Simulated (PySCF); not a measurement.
Stepwise substitution at one centre (Sn Cl-OCH3). Gas-phase values, no solvent. One relaxed conformer stands for each flexible species; it need not be the lowest. Strings in code marks are SMILES.

Computed with PBE-D3(BJ)/def2-TZVP // PBE0-D3(BJ)/def2-SVP in PySCF. All candidates: neutral, multiplicity 1. Excitations are Tamm–Dancoff values on a coarser integration grid. The basis has no diffuse functions, so Rydberg states are missing or too high.

```yaml
brightest of the four lowest singlets (TDA): 4.71 eV
HOMO: -6.63 eV
T1 excitation (TDA): 3.41 eV
```

Q: Which member has these values?
A. `C[O][Sn]([Cl])([Cl])[Cl]`
B. `C[O][Sn]([Cl])([Cl])[O]C` (C–O–Sn–Cl torsion 65°, Cl–Sn–O–C torsion -168°)
C. `C[O][Sn]([Cl])([O]C)[O]C`

A: C, `C[O][Sn]([Cl])([O]C)[O]C`. The others give `C[O][Sn]([Cl])([Cl])[Cl]`: 4.36 eV, -7.10 eV, 3.03 eV; `C[O][Sn]([Cl])([Cl])[O]C` (C–O–Sn–Cl torsion 65°, Cl–Sn–O–C torsion -168°): 4.49 eV, -6.85 eV, 3.21 eV
